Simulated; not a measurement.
**Question.** Predict a relaxed structure of Ho(fmdH)3 (C3H9HoN6), charge 0, quintet, at PBE0-D4/def2-SVP.

**Answer.** 
```
atom   x (Å)   y (Å)   z (Å)
 Ho1  -0.007   0.062   0.003
  N2   1.808   1.419  -0.621
  C3   2.670   0.430  -0.463
  N4   2.207  -0.733  -0.049
  H5   2.210   2.290  -0.941
  H6   3.749   0.575  -0.674
  H7   2.902  -1.462   0.049
  N8  -1.799   0.975  -1.213
  C9  -1.777  -0.014  -2.088
 N10  -0.853  -0.944  -1.948
 H11  -2.528   1.661  -1.360
 H12  -2.516  -0.060  -2.915
 H13  -0.882  -1.686  -2.636
 N14  -0.454   0.763   2.201
 C15  -0.890  -0.434   2.550
 N16  -0.918  -1.376   1.628
 H17  -0.449   1.450   2.944
 H18  -1.222  -0.640   3.589
 H19  -1.250  -2.277   1.943
```
The metal has 6 neighbours: N 2.35 Å, N 2.35 Å, N 2.35 Å, N 2.35 Å, N 2.35 Å, N 2.35 Å. This is one stationary point.

In the def2 sets Ho takes a core potential; there is no spin–orbit coupling. With an open 4f shell the SCF may have ended on a state above the lowest.

Run time: a run of the PBE0-D4/def2-SVP relaxation behind this (19 atoms in its input) needed 7.7 min of wall time on 4 threads of Arm Neoverse V2. Command: `dft run in.yaml --threads 4 --pin off --events-out ev --progress --plain --max-ram 6963MiB`. The host was shared with other jobs. The program was a development build.
